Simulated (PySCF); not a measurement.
Isomers C8H11OP:

A. `InChI=1S/C8H11OP/c1-4-7-8(6(2)3)9-5-10-7/h4-6H,1H2,2-3H3`
B. `InChI=1S/C8H11OP/c1-2-7-5-9-8(10-7)6-3-4-6/h5-6H,2-4H2,1H3`
C. `InChI=1S/C8H11OP/c1-7-6-10(7,2)8-4-3-5-9-8/h3-5,7H,2,6H2,1H3/t7-,10-/m1/s1`

Spectrum 1. 1H NMR (400 MHz, computed): δ 7.66 (m, 1H), 6.70 (m, 1H), 6.22 (m, 1H), 1.74 (m, 3H), 1.58 (m, 1H), 1.54 (m, 1H), 1.23 (m, 1H), 0.59 (m, 2H). 13C{1H} NMR (computed): δ 160.3 (C), 151.6 (CH), 117.8 (CH), 114.8 (CH), 31.6 (CH), 27.9 (CH2), 14.9 (CH3), -14.1 (CH2).

Spectrum 2. 1H NMR (400 MHz, computed): δ 7.71 (m, 1H), 2.73 (m, 2H), 2.14 (m, 1H), 1.34 (m, 2H), 1.22 (t, 3H), 0.75 (m, 2H). 13C{1H} NMR (computed): δ 219.6 (C), 154.2 (C), 147.5 (CH), 25.2 (CH2), 23.8 (CH3), 21.3 (CH2), 20.0 (CH).

Spectrum 3. 1H NMR (400 MHz, computed): δ 8.73 (m, 1H), 6.99 (m, 1H), 6.51 (m, 1H), 5.50 (m, 1H), 3.24 (sept, 1H), 1.33 (d, 6H). 13C{1H} NMR (computed): δ 187.3 (CH), 170.4 (C), 142.3 (C), 136.2 (CH), 121.0 (CH2), 32.2 (CH), 23.6 (CH3).

Theoretical values (PySCF): structure optimised with GFN2-xTB, PBE0/pcSseg-1 with gauge-including orbitals. One averaged value for each set of equivalent atoms, isolated molecule, no relativistic terms, single conformer.

δ = σ(ref) − σ, references computed at the same level: TMS for 1H, 13C. Splittings of carbon signals by F and P are missing where no couplings were computed. Where no couplings were computed, multiplicities follow the n + 1 count of equivalent neighbours, and m marks all less simple cases (inequivalent or close neighbours, rings, F or P nearby). Shifts are as computed. Against solution values, carbons near 30 ppm lie about +3 ppm off and those near 130 ppm about +5 ppm. Of 1211 compounds with measured shifts, 218 miss one by over three times the rms of a fit or turn the order of signals round; such compounds aren't used in these exercises.

**Question.** Which spectrum belongs to which compound?

**Answer.** 1–C, 2–B, 3–A.

- Spectrum 1 (C): 8 13C signals; δC 27.9 is a three-membered-ring carbon; δC 14.9 is a methyl carbon.
- Spectrum 2 (B): 7 13C signals; δC 25.2 is an sp3 CH2 on an aromatic ring; δC 23.8 is a methyl carbon.
- Spectrum 3 (A): 7 13C signals; δC 136.2 is an alkene CH; δC 121.0 is a terminal =CH2 carbon.

Timing: 3 timed runs behind this (PBE0/pcSseg-1 NMR shielding; inputs of 21 atoms) took 37 s to 1.7 min of wall time each, on one thread of various Arm Neoverse processors. The hosts were shared, so the times are rough.
